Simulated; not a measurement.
Input: A basis named .json is the Basis Set Exchange file of that set.

Input:
```yaml
crystal:
  periodic: [false, false, false]
  atoms:
    - {symbol: Cu, position_ang: [-0.00000000, -0.00000000, -1.68966090]}
    - {symbol: I, position_ang: [0.00000000, 0.00000000, 0.92453144]}
basis:
  gaussian:
    orbitals: def2-TZVPP
    fitting: {mean_field: def2-universal-jkfit, correlation: def2-TZVPP-RIFIT.json}
total_charge: -1
magnetization: {spin_polarized: true, initial_magnetization: 1}
correlation: {method: mp2, electrons: outside_noble_gas}
```

Predict the final energy.

-1936.32623 Eh (RI-MP2/def2-TZVPP). The basis has 114 functions.
